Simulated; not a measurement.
Trial structure: [TiCl4]+, multiplicity 2.

```xyz
5

Ti     0.0007    -0.0199    -0.0165
Cl     1.6936    -0.5400    -1.1639
Cl     0.6118     0.5039     1.9656
Cl    -0.9468     1.6871    -0.8558
Cl    -1.3593    -1.6312     0.0706
```
Charge +1, spin multiplicity 2.

**Question.** Where does a relaxation with PBE/def2-TZVP, unrestricted take it?

**Answer.** After 5 energy evaluations the energy has fallen by 17.16 kJ/mol and the intended bonds are there, in a shape that is tetrahedral. The end point (D2d): minimum.

Final geometry:
```xyz
5

Ti     0.0002    -0.0007    -0.0004
Cl     1.6951    -0.5671    -1.2596
Cl     0.5625     0.5161     2.0480
Cl    -0.9142     1.7733    -0.8927
Cl    -1.3437    -1.7217     0.1046
```

No other multiplicity that converged ends lower. At the end point <S²> = 0.76. Bonds are judged by distance (1.2 times the sum of covalent radii, 1.32 for bridging hydrogen, 1.5 where pieces are held stiffly; atoms across a flat four-ring of two O, N, S or halogen bridges, and doubly bridged s-block atoms, are not joined).
